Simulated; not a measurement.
Pulling on the Te1–H2 bond in GeH4Te (SMILES [GeH3][TeH]) (multiplicity 1 held, fragments rigid). Energies count from the point at 1.663 Å.
Geometry at that point (charge 0, multiplicity 1):
```xyz
6

Te    -0.099     0.807     0.654
H      0.262     1.871    -0.571
Ge     0.136    -1.217    -0.932
H      1.560    -1.295    -1.503
H     -0.153    -2.451    -0.063
H     -0.883    -1.128    -2.079
```

Restricted levels (R-, RO-) in cc, def2 and unpolarised 6-31G sets keep to the state of the molecule at rest. Active spaces are followed from a long bond inwards. Levels need not reach the same state.

Cores are frozen in the correlated methods. Filled d and f shells under p-block atoms count as core.

The values were computed with an electronic-structure code (Gaussian basis) for Hartree–Fock, density functionals and correlated methods.  In def2 rows elements past Kr take small-core potentials, without spin–orbit coupling.

R-PBE/def2-TZVPP gives 103.19 kcal/mol for the energy at R = 5.321 Å.

Q: Predict the shift from PBE, with its sign, for: R-r2SCAN/def2-TZVPP, R-B3LYP/def2-TZVPP, R-wB97X-V/def2-TZVPP, R-MP2/def2-TZVPP, R-CCSD(T)/def2-TZVPP, SC-NEVPT2 on CASSCF(2,2)/def2-TZVPP, FIC-MRCISD+Q on CASSCF(2,2)/def2-TZVPP.

A: R-r2SCAN/def2-TZVPP 8.37; R-B3LYP/def2-TZVPP 10.27; R-wB97X-V/def2-TZVPP 45.58; R-MP2/def2-TZVPP -17.14; R-CCSD(T)/def2-TZVPP -41.56; SC-NEVPT2 on CASSCF(2,2)/def2-TZVPP -34.22; FIC-MRCISD+Q on CASSCF(2,2)/def2-TZVPP -31.47 kcal/mol. 3 of 7 lie above PBE; the widest gap is to R-wB97X-V/def2-TZVPP. The R-CCSD(T) value, below both multireference ones, reflects a failure of the method and not the bond's true energy: on a closed-shell reference coupled cluster breaks down this far out, where its curve typically turns over.

Doubts at one or more of the structures used: a restricted determinant that unrestricted orbitals would lower (R-PBE/def2-TZVPP, R-r2SCAN/def2-TZVPP, R-B3LYP/def2-TZVPP, R-wB97X-V/def2-TZVPP, R-MP2/def2-TZVPP, R-CCSD(T)/def2-TZVPP); other coupled-cluster roots lie near (R-CCSD(T)/def2-TZVPP); T1 above 0.05 (R-CCSD(T)/def2-TZVPP).

The program is a first-principles code.
